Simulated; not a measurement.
Reactions of CH$_{6}$AlNO, SMILES `[CH3][Al]([NH2])[OH]`.

Gas-phase electronic energies from the program, PBE0-D4/def2-TZVP geometries. CCSD(T)/CBS is the MP2 limit (def2-TZVPP, def2-QZVPP) plus CCSD(T) − MP2 in def2-TZVPP, frozen cores. This one scheme is used for every species. Functionals use def2-TZVPP. No spin–orbit coupling; open shells (•) take unrestricted orbitals. For Br, Ga, Se outer-core shells are correlated without core-valence functions, which leaves a few kJ/mol of doubt a bond. Scalar relativity is left out up to krypton. Each species was taken in one conformer, which may not be the lowest. Close contacts that the SMILES don't draw, and that count in the energies: Ga···O 2.10 Å in `[CH3][Al]([OH])[Se][GaH2]`.

| reaction | r2SCAN-D4 (kJ/mol) | B2PLYP (kJ/mol) | PBE0-D4 (kJ/mol) | CCSD(T)/CBS(def2) (kJ/mol) |
| --- | --- | --- | --- | --- |
| `[CH3][Al]([NH2])[OH]` + disilane → `[CH3][Al]([NH2])[SiH2][SiH3]` + H₂O | 118 | 130 | 103 | 118 |
| `[CH3][Al]([NH2])[OH]` + `[GaH2][SeH]` → `[CH3][Al]([OH])[Se][GaH2]` + NH₃ | -71 | -59 | -76 | -72 |
| `[CH3][Al]([NH2])[OH]` + HCl → `[CH3][Al]([NH2])[Cl]` + H₂O | -37 | -33 | -42 | -38 |
| `[CH3][Al]([NH2])[OH]` → `C[NH][AlH][OH]` | 91 | 87 | 87 | 90 |
| `[CH3][Al]([NH2])[OH]` + `[SiH3]O[Si]Br` → `[CH3][Al]([NH2])[Br]` + `O[Si]O[SiH3]` | -41 | -41 | -40 | -41 |
| `[CH3][Al]([NH2])[OH]` + silanol → `[CH3][Al]([OH])[O][SiH3]` + NH₃ | -76 | -78 | -74 | -76 |
| `[CH3][Al]([NH2])[OH]` + H₂Se → `[CH3][Al]([OH])[SeH]` + NH₃ | -36 | -31 | -40 | -36 |
| `[CH3][Al]([NH2])[OH]` → `OC[NH][AlH2]` | 280 | 279 | 268 | 282 |
| `[CH3][Al]([NH2])[OH]` + `N=C(F)[SiH3]` → `[CH3][Al]([NH2])[C](=N)F` + silanol | 27 | 25 | 27 | 26 |
| `[CH3][Al]([NH2])[OH]` → `[CH3][Al][NH2]`• + `[OH]`• | 537 | 549 | 533 | 565 |

Largest T1 diagnostic: 0.014, for `O[Si]O[SiH3]`.

Wall times of runs on species here (2 to 15 atoms): PBE0-D4/def2-TZVPP single point (22 runs), 0.2 to 7 s each on 2 to 4 threads, plus one NVIDIA H100 GPU for 2 of the runs; PBE0-D4/def2-TZVP vibrational analysis (21 runs), 0.8 s to 3.3 min each on 2 to 4 threads, plus one NVIDIA H100 GPU for one of the runs. They ran on various AMD EPYC, Arm Neoverse and Intel Xeon processors (where recorded). Some hosts and some GPUs were shared with other jobs. The program was a development build.
